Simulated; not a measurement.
Problem. Cn I, configuration [Rn] 5f14 6d10 7s2 (a chosen configuration; the ground configuration is not known). Calculated with a radial shooting solver on a logarithmic mesh with Libxc functionals: Dirac Kohn-Sham, RPBE, spin-unpolarised, spherical densities, point nucleus. Some entries of the table are withheld. Estimate them.

orbital  occ.  eigenvalue (eV)  <r> (bohr)  r(max) (bohr)
1s1/2       2        -192969.4    0.009717       0.005186
2s1/2       2        -39215.27     0.03995        0.03435
2p1/2       2              (1)     0.03114        0.02249
2p3/2       4              (2)     0.04462        0.03458
3s1/2       2        -10488.18      0.1062            (3)
3p1/2       2        -9936.823     0.09848            (4)
3p3/2       4        -7298.477      0.1225            (5)
3d3/2       4              (6)      0.1044        0.08612
3d5/2       6              (7)      0.1109        0.09180
4s1/2       2        -2987.813      0.2281         0.2200
4p1/2       2        -2730.090      0.2243         0.2150
4p3/2       4        -1978.953      0.2682         0.2578
4d3/2       4        -1607.814      0.2595         0.2438
4d5/2       6        -1487.465      0.2711         0.2547
4f5/2       6        -1000.411         (8)         0.2083
4f7/2       8        -965.0350         (9)         0.2129
5s1/2       2        -769.8296      0.4519         0.4388
5p1/2       2        -657.3825      0.4606         0.4440
5p3/2       4        -442.9348      0.5468         0.5246
5d3/2       4        -287.6356        (10)         0.5423
5d5/2       6        -257.5284        (11)         0.5648
6s1/2       2        -136.0543      0.9261         0.8708
6p1/2       2         -96.3726      0.9931         0.9176
5f5/2       6         -74.8204      0.7034         0.6084
5f7/2       8         -68.5164      0.7204         0.6208
6p3/2       4         -52.2715       1.233          1.115
6d3/2       4         -10.0099       1.667          1.348
7s1/2       2          -9.4200       2.444          2.060
6d5/2       6          -6.8479       1.828          1.437

Solution. 
(1) 2p1/2 eigenvalue (eV): -37958.44
(2) 2p3/2 eigenvalue (eV): -27050.77
(3) 3s1/2 r(max) (bohr): 0.09919
(4) 3p1/2 r(max) (bohr): 0.09052
(5) 3p3/2 r(max) (bohr): 0.1139
(6) 3d3/2 eigenvalue (eV): -6534.728
(7) 3d5/2 eigenvalue (eV): -6087.409
(8) 4f5/2 <r> (bohr): 0.2504
(9) 4f7/2 <r> (bohr): 0.2558
(10) 5d3/2 <r> (bohr): 0.5785
(11) 5d5/2 <r> (bohr): 0.6041

The run behind this needed 0.31 s of wall time on one thread (processor not recorded).
